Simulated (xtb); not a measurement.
The xtb input:
```
$ xtb mol.xyz --gfn 2 --uhf 3 --json

# file mol.xyz
1

N      0.00000000     0.00000000     0.00000000
```

What does this run give for the total energy, dipole moment?


```yaml
total_energy: -2.6058 Eh
dipole_moment: 0.00 D
```
